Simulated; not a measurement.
All-electron atom: neutral copernicium in [Rn] 5f14 6d10 7s1 6f1 (a chosen configuration; the ground configuration is not known).

All-electron calculation, Dirac Kohn-Sham, Wu-Cohen GGA, spin-unpolarised, spherical densities, finite nucleus; open shells fill j = l - 1/2 first; Fermi nuclear charge, rms radius 6.07 fm (estimated from 0.836 A^(1/3) + 0.57 fm). Program: a radial shooting solver on a logarithmic mesh with Libxc functionals.

Energy parts (hartree):
total: -47352.7279
kinetic: 67564.9946
electron-nucleus: -131093.0573
Hartree: 16875.5214
exchange-correlation: -700.1866

Orbitals (lengths in bohr, moments of r in powers of bohr; r(90%) holds 90 % of the orbital's charge):
orbital  occ.  eigenvalue (hartree)  r(90%)  small-component weight
1s1/2       2             -7031.171  0.0187                2.06e-01
2s1/2       2             -1428.334  0.0652                5.08e-02
2p1/2       2             -1393.213  0.0548                5.16e-02
2p3/2       4             -994.8161  0.0728                3.89e-02
3s1/2       2             -382.4948   0.159                1.78e-02
3p1/2       2             -364.8848   0.151                1.80e-02
3p3/2       4             -268.6292   0.184                1.42e-02
3d3/2       4             -240.5525   0.163                1.41e-02
3d5/2       6             -224.0999   0.171                1.33e-02
4s1/2       2             -109.1410   0.329                6.96e-03
4p1/2       2             -100.4452   0.326                6.89e-03
4p3/2       4             -73.04726   0.387                5.44e-03
4d3/2       4             -59.40683   0.383                5.20e-03
4d5/2       6             -54.98076   0.399                4.91e-03
4f5/2       6             -37.07803   0.381                4.55e-03
4f7/2       8             -35.77691   0.388                4.43e-03
5s1/2       2             -28.30294   0.639                2.63e-03
5p1/2       2             -24.40373   0.654                2.53e-03
5p3/2       4             -16.56819   0.774                1.94e-03
5d3/2       4             -10.86099   0.833                1.69e-03
5d5/2       6              -9.75190   0.870                1.58e-03
6s1/2       2              -5.22040    1.31                7.76e-04
6p1/2       2              -3.82012    1.41                6.81e-04
5f5/2       6              -3.03740    1.06                1.14e-03
5f7/2       8              -2.80523    1.09                1.09e-03
6p3/2       4              -2.20918    1.76                4.50e-04
6d3/2       4              -0.64719    2.46                2.52e-04
7s1/2       1              -0.59039    3.39                1.19e-04
6d5/2       6              -0.52618    2.67                2.15e-04
6f5/2       1              -0.01567    24.0                8.60e-07

The highest occupied level is 6f5/2 at -0.427 eV. The electron density at the nucleus is 3.495e+07 e/bohr^3.

Empty levels of this run are not shown, since the potential may be unsettled where no density lies.

The run behind this took 0.65 s of wall time on one thread (processor not recorded).
